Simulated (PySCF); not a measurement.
PySCF was given this input:
```python
from pyscf import gto, scf, dft

mol = gto.M(
    atom='''
C    -0.000000   -0.000000   -0.600338
N     0.000000    0.000000    0.532669
H    -0.000000   -0.000000   -1.674892
H     0.000000    0.000000    1.548235
''',
    basis='3-21g',
    charge=1,
    spin=0,
    verbose=4,
)

mf = dft.RKS(mol)
mf.xc = 'lda,vwn'
mf.kernel()
```

**Question.** What does this run give for the number of basis functions, total energy, nuclear repulsion energy, Mulliken (on the basis functions themselves) charges in atom order?

**Answer.** 
| Property | Value |
|---|---|
| number of basis functions | 22 |
| total energy | -184.766898 Ry |
| nuclear repulsion energy | 29.5385 Eh |
| Mulliken (on the basis functions themselves) charges in atom order | C1 0.52, N2 -0.51, H3 0.49, H4 0.49 |
